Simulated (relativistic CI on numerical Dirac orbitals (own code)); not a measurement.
Forbidden lines of Db57+

These numbers are calculated, not measured: Dirac-Coulomb-Breit CI, KLI orbitals optimised for each configuration, a model potential for QED, unscaled Slater integrals (own radial code, finite nucleus).

Configuration list (outside the closed core [Ar] 3d10): 4s2.4p6.4d10.4f2, 4s2.4p6.4d9.4f3, 4s2.4p5.4d10.4f3, 4s2.4p6.4d10.4f.5s, 4s2.4p6.4d10.4f.5p, 4s2.4p6.4d10.5s2, 4s.4p6.4d10.4f3, 4s2.4p6.4d9.4f2.5s, 4s2.4p6.4d10.5s.5p, 4s2.4p6.4d10.4f.5d, 4s2.4p6.4d9.4f2.5p, 4s2.4p6.4d10.4f.5f, 4s2.4p6.4d10.4f.5g, 4s2.4p6.4d10.5p.5d, 4s2.4p5.4d10.4f2.5s, 4s2.4p6.4d10.4f.6s, 4s2.4p6.4d10.4f.6p, 4s2.4p6.4d10.4f.6d, 4s2.4p6.4d10.4f.6f, 4s.4p6.4d10.4f.5s2, 4s2.4p6.4d10.4f.7s, 4s.4p6.4d10.4f2.5s, 4s2.4p6.4d10.4f.7p, 4s2.4p6.4d10.5s.5d, 4s2.4p6.4d9.5s2.5d, 4s2.4p6.4d10.5p2, 4s2.4p6.4d9.5s.5p2, 4p6.4d10.4f4, 4p6.4d9.4f5, 4p5.4d10.4f5, 4p6.4d9.4f4.5s, 4s2.4p6.4d10.5d2, 4s2.4p6.4d9.5s.5d2, 4p6.4d10.4f2.5s2, 4p6.4d9.4f3.5s2, 4p5.4d10.4f3.5s2, 4p6.4d10.4f.5s2.5p. Double excitations out of closed p, d and f shells are left out; levels of such configurations are missing from the list, as are those of other unlisted configurations, and high levels can miss mixing partners. These lack a partner that the ground configuration has and come out too high: 4s2.4p6.4d9.4f2.5p, 4s2.4p5.4d10.4f2.5s.

| λ vac (Å) | Lower | Upper | Type | A (s⁻¹) | log gf |
| --- | --- | --- | --- | --- | --- |
| 30.471 | 4s2.4p6.4d10.4f2 1I_6 [7] | 4s2.4p6.4d9.4f3 3K°_8 [167] | M2 | 8.16e+04 | -6.71 |
| 31.067 | 4s2.4p6.4d10.4f2 1I_6 [7] | 4s2.4p6.4d9.4f3 3K°_8 [152] | M2 | 2.23e+05 | -6.26 |
| 31.330 | 4s2.4p6.4d10.4f2 1I_6 [7] | 4s2.4p6.4d9.4f3 3K°_8 [143] | M2 | 2.66e+04 | -7.18 |
| 31.824 | 4s2.4p6.4d10.4f2 1I_6 [7] | 4s2.4p6.4d9.4f3 3K°_8 [123] | M2 | 6.16e+04 | -6.80 |
| 275.03 | 4s2.4p6.4d10.4f2 3P_1 [9] | 4s2.4p6.4d10.4f2 1S_0 [13] | M1 | 7.49e+05 | -5.07 |
| 302.18 | 4s2.4p6.4d10.4f2 3F_3 [6] | 4s2.4p6.4d10.4f2 1D_2 [12] | M1 | 1.05e+05 | -5.15 |
| 317.61 | 4s2.4p6.4d9.4f3 5L°_8 [34] | 4s2.4p6.4d9.4f3 3K°_8 [113] | M1 | 9.61e+04 | -4.61 |
| 341.00 | 4s2.4p6.4d10.4f2 3F_2 [2] | 4s2.4p6.4d10.4f2 3P_2 [8] | M1 | 1.85e+05 | -4.79 |
| 353.74 | 4s2.4p6.4d10.4f2 3H_5 [4] | 4s2.4p6.4d10.4f2 3H_6 [10] | M1 | 3.47e+05 | -4.07 |
| 362.36 | 4s2.4p6.4d10.4f2 3H_4 [1] | 4s2.4p6.4d10.4f2 1G_4 [5] | M1 | 1.09e+05 | -4.71 |
| 367.31 | 4s2.4p6.4d9.4f3 3L°_9 [72] | 4s2.4p6.4d9.4f3 3M°_10 [156] | M1 | 1.11e+05 | -4.33 |
| 370.99 | 4s2.4p6.4d10.4f2 3P_2 [8] | 4s2.4p6.4d10.4f2 1D_2 [12] | M1 | 2.57e+05 | -4.58 |
| 372.56 | 4s2.4p6.4d9.4f3 3M°_10 [49] | 4s2.4p6.4d9.4f3 3N°_11 [117] | M1 | 1.29e+05 | -4.21 |
| 377.64 | 4s2.4p6.4d9.4f3 3L°_8 [56] | 4s2.4p6.4d9.4f3 5K°_9 [124] | M1 | 8.77e+04 | -4.45 |
| 377.93 | 4s2.4p6.4d10.4f2 1G_4 [5] | 4s2.4p6.4d10.4f2 3F_4 [11] | M1 | 1.80e+05 | -4.46 |
| 379.51 | 4s2.4p6.4d9.4f3 3L°_8 [56] | 4s2.4p6.4d9.4f3 3K°_8 [123] | M1 | 8.82e+04 | -4.49 |
| 380.51 | 4s2.4p6.4d9.4f3 5K°_7 [37] | 4s2.4p6.4d9.4f3 5K°_8 [101] | M1 | 4.10e+05 | -3.82 |
| 383.75 | 4s2.4p6.4d10.4f2 3F_3 [6] | 4s2.4p6.4d10.4f2 3F_4 [11] | M1 | 2.10e+05 | -4.38 |
| 389.08 | 4s2.4p6.4d9.4f3 3L°_7 [48] | 4s2.4p6.4d9.4f3 3K°_8 [113] | M1 | 1.77e+05 | -4.17 |
| 396.57 | 4s2.4p6.4d10.4f2 3H_4 [1] | 4s2.4p6.4d10.4f2 3H_5 [4] | M1 | 3.31e+05 | -4.07 |
| 403.47 | 4s2.4p6.4d9.4f3 5L°_8 [34] | 4s2.4p6.4d9.4f3 5L°_9 [95] | M1 | 4.43e+05 | -3.69 |
| 422.13 | 4s2.4p6.4d9.4f3 1L°_8 [63] | 4s2.4p6.4d9.4f3 3L°_9 [128] | M1 | 9.02e+04 | -4.34 |
| 426.64 | 4s2.4p6.4d9.4f3 3M°_9 [42] | 4s2.4p6.4d9.4f3 5L°_10 [102] | M1 | 1.13e+05 | -4.19 |
| 427.72 | 4s2.4p6.4d10.4f2 3P_1 [9] | 4s2.4p6.4d10.4f2 1D_2 [12] | M1 | 7.56e+04 | -4.98 |
| 431.27 | 4s2.4p6.4d10.4f2 3F_2 [2] | 4s2.4p6.4d10.4f2 3F_3 [6] | M1 | 2.10e+05 | -4.39 |
| 454.88 | 4s2.4p6.4d9.4f3 3M°_10 [49] | 4s2.4p6.4d9.4f3 5L°_10 [102] | M1 | 1.26e+05 | -4.09 |
| 467.54 | 4s2.4p6.4d9.4f3 3L°_7 [18] | 4s2.4p6.4d9.4f3 5L°_8 [34] | M1 | 2.90e+05 | -3.79 |
| 488.89 | 4s2.4p6.4d9.4f3 3M°_9 [42] | 4s2.4p6.4d9.4f3 5L°_9 [95] | M1 | 5.53e+04 | -4.42 |
| 495.47 | 4s2.4p6.4d10.4f2 3P_0 [3] | 4s2.4p6.4d10.4f2 3P_1 [9] | M1 | 1.04e+05 | -4.94 |
| 504.71 | 4s2.4p6.4d10.4f2 1I_6 [7] | 4s2.4p6.4d10.4f2 3H_6 [10] | M1 | 5.19e+04 | -4.59 |

Terms are leading LS components. Brackets give the number of a level in order of energy, since labels repeat. The list gives strong lines, with weight on those to low levels, among the lowest 400 of 7924 levels, so that lines to higher ones, which can be the strongest, are missing. Levels whose partners in the same complex of configurations lie outside the list can be far off, and so can their lines. Rates are taken at the computed energies, electric ones in the length gauge.

At this charge energies of transitions that change n are usually good to better than 1 %, and those within a shell (Δn = 0) to a few per cent.

**Question.** From the table, what is the radiative lifetime of 4s2.4p6.4d10.4f2 1D_2?

**Answer.** The listed rates from this level add up to about 4.37e+05 s⁻¹, 100 % of its decay; with all channels τ = 2.28e-06 s.

LS names give the leading component of a level, which can be under half, so a name can repeat, a term be missing and a line seem to break the LS rules.

Cost: the run behind this needed 11 s on one thread of Arm Neoverse V2. The host was shared, so the time is rough.
